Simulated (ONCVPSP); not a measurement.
**How hard is this uranium (U) ONCV potential?**

U (Z = 92), optimised norm-conserving Vanderbilt (ONCV), made with ONCVPSP 4.0.1 (LDA (Perdew-Zunger), scalar-relativistic). Core [Xe] 4f14 5d10 6s2, reference 5f3 6p6 6d1 7s1 7p1. Waves: 7s: rc 3.55 bohr, ncon 4, nbas 7, qcut 1.7 1/bohr, 2 projectors, debl 2.6 Ha; 6p+7p: rc 3.50 bohr, ncon 4, nbas 8, qcut 3.3 1/bohr, 2 projectors; 6d: rc 4.00 bohr, ncon 3, nbas 8, qcut 4.6 1/bohr, 1 projector; 5f: rc 1.15 bohr, ncon 3, nbas 6, qcut 9.3 1/bohr, local. Local part: the f channel. Core correction: Teter function fitted to the true core (icmod 2), fcfact 0.45.

Q: For each optimised wave give the share of its norm inside rc, the residual kinetic energy above qcut (Ha) and the cutoffs (Ha) for errors of 10, 1, 0.1 and 0.01 mHa per electron.

A:

```json
{"wave": "7s", "norm inside rc": "0.429", "residual KE": "3.4e-03", "10 mHa": "1.1", "1 mHa": "3.1", "0.1 mHa": "8.1", "0.01 mHa": "9.7"}
{"wave": "s projector 2", "norm inside rc": "0.220", "residual KE": "5.4e-01", "10 mHa": "10.3", "1 mHa": "13.1", "0.1 mHa": "14.9", "0.01 mHa": "19.5"}
{"wave": "6p", "norm inside rc": "0.986", "residual KE": "3.8e-05", "10 mHa": "3.4", "1 mHa": "4.3", "0.1 mHa": "5.4", "0.01 mHa": "10.8"}
{"wave": "7p", "norm inside rc": "0.106", "residual KE": "1.0e-05", "10 mHa": "2.5", "1 mHa": "3.7", "0.1 mHa": "4.7", "0.01 mHa": "5.7"}
{"wave": "6d", "norm inside rc": "0.789", "residual KE": "8.9e-11", "10 mHa": "3.4", "1 mHa": "4.8", "0.1 mHa": "6.0", "0.01 mHa": "7.0"}
{"wave": "5f", "norm inside rc": "0.375", "residual KE": "4.6e-03", "10 mHa": "39.9", "1 mHa": "93.5", "0.1 mHa": "158.1", "0.01 mHa": "not reached"}
```

The occupied waves need 93 Ha and 158 Ha for 1 and 0.1 mHa. Note: ghosts flagged at negative energy: s at -288.3 eV, s at -21.0 eV, p at -14.7 eV, d at -21.8 eV; no localised positive-energy state flagged. A true bound ghost makes a file unfit for plane-wave use.

Run time: the ONCVPSP run behind this took 4.2 s of wall time on one thread (processor not recorded).
